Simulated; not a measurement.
Reactions of C$_{2}$H$_{9}$BN$_{2}$ (`BN(C)CN`).

Program: an electronic-structure code. Geometries: PBE0-D4/def2-TZVP. ΔE: electronic, gas phase. CCSD(T)/CBS is the MP2 limit (def2-TZVPP, def2-QZVPP) plus CCSD(T) − MP2 in def2-TZVPP, frozen cores. This one scheme is used for every species. Functionals use def2-TZVPP. For As, Ge outer-core shells are correlated without core-valence functions, which leaves a few kJ/mol of doubt a bond. Scalar relativity is left out up to krypton. Each species was taken in one conformer, which may not be the lowest. Close contacts that the SMILES don't draw, and that count in the energies: H···B 1.36 Å in `B[As](C)[SiH3]`; Cl···B 2.12 Å in `BC(Cl)C(=C)F`.

```tsv
reaction	CCSD(T)/CBS(def2) (eV)
`BN(C)CN` + `OCO` → `BOCO` + `CNCN`	?
`BN(C)CN` + `C[AsH][SiH3]` → `B[As](C)[SiH3]` + `CNCN`	1.17
`BN(C)CN` + `C=C(F)CCl` → `BC(Cl)C(=C)F` + `CNCN`	1.47
`BN(C)CN` + `PS` → `NCSP` + `BNC`	?
`BN(C)CN` + `BO` → `BOCN` + `BNC`	0.07
`BN(C)CN` + `[OH][GeH2][F]` → `B[O][GeH2][F]` + `CNCN`	0.20
`BN(C)CN` + `O[SiH2]S[SiH3]` → `BO[SiH2]S[SiH3]` + `CNCN`	0.23
`BN(C)CN` + `NC(=O)S` → `BNC(=O)S` + `CNCN`	0.31
```

Q: Fill in the missing values. (An estimate is asked.)

A: The calculation gave: `BN(C)CN` + `OCO` → `BOCO` + `CNCN`: +0.19 eV; `BN(C)CN` + `PS` → `NCSP` + `BNC`: -0.16 eV.

Largest T1 diagnostic: 0.016, for `BNC(=O)S`.

Wall-clock times of runs on species here (5 to 14 atoms): PBE0-D4/def2-TZVPP single point (19 runs), 0.65 to 12 s each; PBE0-D4/def2-TZVP vibrational analysis (13 runs), 13 s to 6.2 min each. They ran on 2 to 4 threads of various AMD EPYC, Arm Neoverse and Intel Xeon processors (where recorded). Some hosts were shared with other jobs. The program was a development build.
